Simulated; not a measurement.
Results of a calculation; reference values are marked as such.
Species: the argon ion Ar2+. Configuration: [Ne] 3s2 3p4. Code: a radial shooting solver on a logarithmic mesh with Libxc functionals. Model: scalar-relativistic Kohn-Sham, exchange-only B88, spin-unpolarised, spherical densities, finite nucleus; Fermi nuclear charge, rms radius 3.4274 fm.

Normalised radial functions P(r) = r R(r), r in bohr:

r              3p
0.002781   0.0005
0.003186   0.0007
0.003621   0.0008
0.004148   0.0011
0.004715   0.0014
0.005402   0.0018
0.006139   0.0023
0.007034   0.0030
0.007994   0.0038
0.009159   0.0049
0.01041    0.0062
0.01193    0.0081
0.01355    0.0102
0.01553    0.0132
0.01779    0.0169
0.02022    0.0213
0.02317    0.0272
0.02633    0.0340
0.03017    0.0431
0.03429    0.0536
0.03928    0.0672
0.04464    0.0828
0.05115    0.1025
0.05813    0.1244
0.0666     0.1516
0.0757     0.1808
0.08672    0.2156
0.09936    0.2537
0.1129     0.2915
0.1294     0.3321
0.147      0.3685
0.1685     0.4020
0.1915     0.4251
0.2194     0.4360
0.2493     0.4287
0.2856     0.3977
0.3246     0.3429
0.3719     0.2551
0.4261     0.1367
0.4843     0.0002
0.5549    -0.1650
0.6306    -0.3303
0.7225    -0.5035
0.8212    -0.6512
0.9408    -0.7777
1.069     -0.8557
1.225     -0.8855
1.392     -0.8617
1.595     -0.7873
1.813     -0.6821
2.077     -0.5492
2.38      -0.4120
2.705     -0.2930
3.099     -0.1880
3.522     -0.1135
4.035     -0.0599
4.586     -0.0294
5.254     -0.0121
5.971     -0.0045
6.841     -0.0014
7.776     -0.0004
8.908     -0.0001
10.12     0.0000
11.6      0.0000

3p: eigenvalue -34.305 eV, 1 radial node at r = 0.484 bohr, <r> = 1.47 bohr, 90 % of the charge inside 2.26 bohr.

Cost: the calculation behind this needed 0.08 s of wall time on one thread (processor not recorded).
